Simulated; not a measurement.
Input (PBE/def2-TZVP):

Input:
```yaml
crystal:
  periodic: [false, false, false]
  atoms:
    - {symbol: Ga, position_ang: [0.00000000, 0.00000000, 0.00000000]}
    - {symbol: H, position_ang: [0.00000000, 0.00000000, 1.52926202]}
    - {symbol: H, position_ang: [-0.00000000, -0.00000000, -1.52926202]}
basis:
  gaussian:
    orbitals: def2-TZVP
hamiltonian:
  xc: {name: PBE}
total_charge: 1
relax: {f_tol: 0.003, max_steps: 100}
```

Output:

```
Functional definition: PBE
integrals: 0.01 GiB planned
456 factors; their error is unknown
mean field: 0.11 GiB planned
mean field evaluation 1: about -52392.5017 eV, gradient 2.4e1 eV
mean field evaluation 2: about -52392.6927 eV, gradient 3.2e1 eV
mean field evaluation 4: about -52393.6754 eV, gradient 7.5e-1 eV
mean field evaluation 8: about -52393.6642 eV, gradient 1.9e-4 eV
mean field -52393.66419626 eV, -1925.4316455115 hartree, gradient 4.0e-6 eV, S^2 0.000000; 0 other end points of the search recorded, 0 dependent functions left out
the calculation of the forces begins
reference -52393.66422884 eV, -1925.4316467089 hartree; 16, 16 occupied and 44, 44 virtual orbitals, 456 factors
relax step   1: F+E_penalty+E_count = -52393.66419626 eV  Δ(F+E_penalty+E_count) = +0.000e0 eV  max|allowed force component| = 1.459e-1 eV/Å  Δτ_max = 0.0000 Å  (21 SCF iters, accepted)
these checks for a lower state are left out or cut short: starts, cluster_reference, orbital_swaps, neighbouring_geometries, increment
integrals: 0.01 GiB planned
456 factors; their error is unknown
mean field: 0.11 GiB planned
mean field evaluation 16: about -52393.6655 eV, gradient 2.6e-5 eV
mean field -52393.66549165 eV, -1925.4316931162 hartree, gradient 2.6e-5 eV, S^2 0.000000; 0 other end points of the search recorded, 0 dependent functions left out
the calculation of the forces begins
reference -52393.66552428 eV, -1925.4316943152 hartree; 16, 16 occupied and 44, 44 virtual orbitals, 456 factors
relax step   2: F+E_penalty+E_count = -52393.66549165 eV  Δ(F+E_penalty+E_count) = -1.295e-3 eV  max|allowed force component| = 3.521e-2 eV/Å  Δτ_max = 0.0072 Å  (22 SCF iters, accepted)
these checks for a lower state are left out or cut short: starts, cluster_reference, orbital_swaps, neighbouring_geometries, increment
integrals: 0.01 GiB planned
456 factors; their error is unknown
mean field: 0.11 GiB planned
mean field -52393.66557364 eV, -1925.4316961293 hartree, gradient 8.3e-5 eV, S^2 0.000000; 0 other end points of the search recorded, 0 dependent functions left out
the calculation of the forces begins
reference -52393.66560628 eV, -1925.4316973289 hartree; 16, 16 occupied and 44, 44 virtual orbitals, 456 factors
relax step   3: F+E_penalty+E_count = -52393.66557364 eV  Δ(F+E_penalty+E_count) = -8.199e-5 eV  max|allowed force component| = 2.036e-4 eV/Å  Δτ_max = 0.0023 Å  (17 SCF iters, accepted)
integrals: 0.01 GiB planned
456 factors; their error is unknown
mean field: 0.11 GiB planned
mean field evaluation 32: about -52393.6656 eV, gradient 3.5e-3 eV
mean field -52393.66557364 eV, -1925.4316961293 hartree, gradient 8.3e-5 eV, S^2 0.000000; 1 other end points of the search recorded, 0 dependent functions left out
the calculation of the forces begins
reference -52393.66560628 eV, -1925.4316973289 hartree; 16, 16 occupied and 44, 44 virtual orbitals, 456 factors
Total energy: -52393.66560628 eV, -1925.4316973289 hartree
Atom 0 at     0.000000    -0.000000    -0.000000 Å, force     0.000000    -0.000000    -0.000000 eV/Å
Atom 1 at    -0.000000     0.000000     1.538757 Å, force    -0.000000     0.000000     0.000204 eV/Å
Atom 2 at    -0.000000     0.000000    -1.538757 Å, force    -0.000000     0.000000    -0.000204 eV/Å
Dipole moment:    -0.000000    -0.000000     0.000000 e Å
```
